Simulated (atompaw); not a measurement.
**Scattering properties, PAW (atompaw) potential for N**

- Element: N
- Generator: atompaw 4.2.0.5
- Type: PAW
- Functional: PBE
- Relativity: scalar-relativistic
- Frozen core: [He]
- Valence charge: 5
- Reference configuration: 2s2 2p3
- Partial waves: 2s (bound): rc 0.75 bohr; 2s channel at -1 Ry: rc 0.75 bohr; 2p (bound): rc 2.20 bohr; 2p channel at -0.1 Ry: rc 2.20 bohr
- Local potential: vpsmatchnc scheme with l = 2 at 1 Ry, radius 1.60 bohr
- Core correction: smooth core density matched at 1.65 bohr
- Augmentation charge: sinc compensation charge, radius 2.10 bohr; PAW radius 2.20 bohr; waves and projectors: custom rrkj gramschmidtortho

The phase is arctan(r·u′/u) with u = r·R(r), unwrapped; energies in Ry, scanned from -3 to 5 Ry. A pole is an energy at which the radial function vanishes at the test radius. The pseudo phase is shifted by a multiple of π to meet the all-electron one at the reference energy, and phase errors are pseudo minus all-electron; the curves can meet again beyond the range given. Levels narrower than the energy grid can be missing from the lists of poles.

Question: For each channel, where are the poles, and over which energies does the pseudopotential scatter like the atom?

Answer:

```csv
channel,radius (bohr),reference energy (Ry),"poles, all-electron","poles, pseudo",unbroken range about the reference energy with phases within 0.05 rad,phase error 1 Ry above the reference energy (rad)
s,2.21,-1.37,-0.93,-0.93,the whole range,+0.000
p,2.21,-0.52,-0.02,-0.02,the whole range,+0.000
```

Note: ghost state, extra bound levels that the all-electron valence spectrum of the same l lacks: s at -211.6 eV. A true bound ghost makes a file unfit for plane-wave use.

Phases in the s channel:

```csv
E (Ry),all-electron,pseudo
-3.00,1.238,1.238
-2.76,1.206,1.206
-2.52,1.161,1.161
-2.28,1.089,1.089
-2.04,0.955,0.955
-1.80,0.619,0.619
-1.56,-0.388,-0.388
-1.32,-1.218,-1.218
-1.08,-1.486,-1.486
-0.84,-1.607,-1.607
-0.60,-1.679,-1.679
-0.36,-1.732,-1.732
-0.12,-1.776,-1.776
0.12,-1.816,-1.816
0.36,-1.858,-1.858
0.60,-1.903,-1.903
0.84,-1.955,-1.955
1.08,-2.019,-2.019
1.32,-2.101,-2.100
1.56,-2.212,-2.211
1.80,-2.370,-2.368
2.04,-2.604,-2.600
2.28,-2.938,-2.931
2.52,-3.343,-3.334
2.76,-3.712,-3.703
3.00,-3.980,-3.973
3.24,-4.162,-4.156
3.48,-4.285,-4.280
3.72,-4.373,-4.369
3.96,-4.439,-4.435
4.20,-4.489,-4.486
4.44,-4.529,-4.526
4.68,-4.562,-4.559
4.92,-4.590,-4.587
```

Time and hardware: the atompaw run behind this took 0.83 s of wall time on one thread (processor not recorded).
